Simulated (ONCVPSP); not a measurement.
**Building the ONCV potential for molybdenum (Mo) (LDA (Perdew-Zunger), scalar-relativistic).**

ONCVPSP 4.0.1 input, shortened (lines: element, Z, core and valence counts, functional; n l f; lmax; l rc ep ncon nbas qcut; lloc lpopt rc5 dvloc0; l nproj debl; icmod fcfact rcfact), LDA (Perdew-Zunger), scalar-relativistic:

```
  Mo 42.00    6    3        3      upf
    1    0    2.00
    2    0    2.00
    2    1    6.00
    3    0    2.00
    3    1    6.00
    3    2   10.00
    4    0    2.00
    4    1    6.00
    4    2    4.00
    3
    0    1.80    0.00    3    6    5.50
    1    1.70    0.00    5    9    7.40
    2    1.95    0.00    4    9    7.20
    3    1.60    0.08    4    8    6.60
    4    4    1.55    0.00
    0    1    3.10
    1    2    2.90
    2    2    3.20
    3    2    3.60
    4    0.55    0.00
```

All-electron outer shells of the reference configuration (LDA (Perdew-Zunger), scalar-relativistic, ld1.x):

| shell | level (eV) | outermost node (bohr) | outermost maximum (bohr) |
| --- | --- | --- | --- |
| 4s | -82.87 | 0.51 | 0.99 |
| 4p | -56.89 | 0.52 | 1.06 |
| 4d | -21.06 | 0.53 | 1.35 |

(1) Estimate the cutoffs (Ha) at which the residual kinetic energy of the hardest occupied pseudo-wave falls to 1 and 0.1 mHa per electron.

(2) Does the potential have ghost states?

(3) Tests: 4s2 4p6 4d5 5s1; 4s2 4p6 4d5; 4s2 4p6 4d3; 4s2 4p6 4d2. Which has the largest error in its energy relative to the reference configuration, and how large is it?

Answers

(1) 19 Ha and 25 Ha. The cutoffs count occupied waves only; projector 2 of the f channel, the hardest unoccupied one, needs 106 Ha at the loose tolerance.

(2) No bound ghost flagged; no localised positive-energy state flagged.

(3) 4s2 4p6 4d5 5s1, with +259 meV (all-electron minus pseudo) on -22.89 eV.

The ONCVPSP run behind this needed 3.9 s of wall time on one thread (processor not recorded).
